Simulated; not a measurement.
A set of 12 reactions (ligand exchange), with CCSD(T)/CBS values in kJ/mol:

| reaction | ΔE |
| --- | --- |
| `N[Si](O)(S)Cl` + HBr → `O[Si](S)(Cl)Br` + NH₃ | -23.7 |
| `[F][Ga]([Br])[SnH3]` + HCl → `[F][Ga]([Cl])[Br]` + `[SnH4]` | -28.0 |
| `CN(C)N[SiH3]` + `N1[SiH2]P1` → `[SiH3]N1[SiH2]P1` + `CN(C)N` | -29.0 |
| `C[Se][SiH2]N` + `N[SiH](S)Cl` → `N[SiH2]S[SiH](N)Cl` + `C[SeH]` | -6.3 |
| `[CH3][AlH][GeH2][NH2]` + `C[SeH]` → `[CH3][AlH][Se]C` + `[NH2][GeH3]` | -108.9 |
| `[CH3][Sc]([NH2])[OH]` + `O[SiH3]` → `[NH2][Sc]([OH])[O][SiH3]` + CH₄ | -230.0 |
| `[OH][Mo]([OH])([OH])([F])=[S]` + H–F → `[OH][Mo]([OH])([F])([F])=[S]` + H₂O | -19.7 |
| `C[Se][GeH2][Cl]` + HI → `[Cl][GeH2][I]` + `C[SeH]` | -16.2 |
| `C[SiH2][CH2][GaH2]` + `N=CF` → `C[SiH2]/N=C/F` + `[CH3][GaH2]` | -40.6 |
| `[NH2][Y]([NH2])[O][SiH3]` + `O[SiH3]` → `[NH2][Y]([O][SiH3])[O][SiH3]` + NH₃ | -108.6 |
| `CB[BH][GaH2]` + `[NH2][Ga]([F])[F]` → `[F][Ga]([F])[NH][GaH2]` + `BBC` | -54.5 |
| `[SiH3][Sn]([SiH3])([Cl])[Cl]` + `O[Si]O` → `O[Si]O[SiH3]` + `[SiH3][SnH]([Cl])[Cl]` | -57.6 |

Calculated with an electronic-structure code (gas phase, PBE0-D4/def2-TZVP geometries, no zero-point term in ΔE). CCSD(T)/CBS adds triple-zeta CCSD(T) − MP2 to the extrapolated MP2 energy (def2 sets, frozen cores). This one scheme is used for every species. DFT in def2-TZVPP. B3LYP here is the variant with VWN-RPA as its local correlation; programs differ in this. def2 core potentials past Kr. For Br, Ga, Ge, I, Mo, Sc, Se, Sn, Y outer-core shells are correlated without core-valence functions, which leaves a few kJ/mol of doubt a bond. Scalar relativity is left out up to krypton. Each species was taken in one conformer, which may not be the lowest.

Task: Give the mean, mean absolute and largest difference (level minus CCSD(T)/CBS, kJ/mol) for: PBE-D4, r2SCAN-D4, ωB97X-V, ωB97M-V, PBE, r2SCAN, PBE0, B3LYP, HF/def2-TZVPP, SCS-MP2/def2-TZVPP, CCSD/def2-TZVPP, CCSD(T)/def2-TZVPP, SCS-MP2/def2-QZVPP, MP2/CBS(def2). (An estimate is asked.)

Result: The calculation gave: 
```
             level  mean  mean absolute  largest
            PBE-D4   5.1            7.5     20.2
         r2SCAN-D4  -0.7            4.2     10.1
           ωB97X-V  -1.8            3.9    -11.9
           ωB97M-V  -0.9            3.9     -8.1
               PBE   5.3            8.1     20.1
            r2SCAN  -0.7            4.2    -10.6
              PBE0   2.9            5.5     15.1
             B3LYP  -0.3            5.8    -11.4
     HF/def2-TZVPP  -9.6           12.4    -30.2
SCS-MP2/def2-TZVPP  -4.5            5.1    -13.2
   CCSD/def2-TZVPP  -1.3            3.5    -11.2
CCSD(T)/def2-TZVPP  -0.9            3.0    -10.0
SCS-MP2/def2-QZVPP  -4.4            4.5    -10.7
     MP2/CBS(def2)  -2.4            3.1     -8.8
```

The largest T1 diagnostic in the set is 0.025, for `[OH][Mo]([OH])([OH])([F])=[S]` (customary mark 0.02).

CCSD(T)/CBS is a level of theory with its own doubt, and the functionals carry their triple-zeta basis error, so these figures describe this set and don't rank the functionals.

Wall-clock times of runs on species here (2 to 15 atoms): PBE-D4/def2-TZVPP single point (44 runs), 0.2 to 5.5 s each on 2 to 4 threads, plus one NVIDIA H100 GPU for 3 of the runs; r2SCAN-D4/def2-TZVPP single point (44 runs), 0.45 to 11 s each on 2 to 4 threads, plus one NVIDIA H100 GPU for 3 of the runs; wB97X-V/def2-TZVPP single point (44 runs), 0.4 to 19 s each on 2 to 4 threads, plus one NVIDIA H100 GPU for 3 of the runs; wB97M-V/def2-TZVPP single point (44 runs), 0.55 to 29 s each on 2 to 4 threads, plus one NVIDIA H100 GPU for 3 of the runs; PBE0-D4/def2-TZVP relaxation (44 runs), 0.65 s to 2.4 min each on 2 to 4 threads, plus one NVIDIA H100 GPU for 4 of the runs; PBE0-D4/def2-TZVP vibrational analysis (41 runs), 0.8 s to 5.4 min each on 2 to 4 threads, plus one NVIDIA H100 GPU for 2 of the runs. They ran on various AMD EPYC, Arm Neoverse and Intel Xeon processors (where recorded). Some hosts and some GPUs were shared, and the program was a development build.
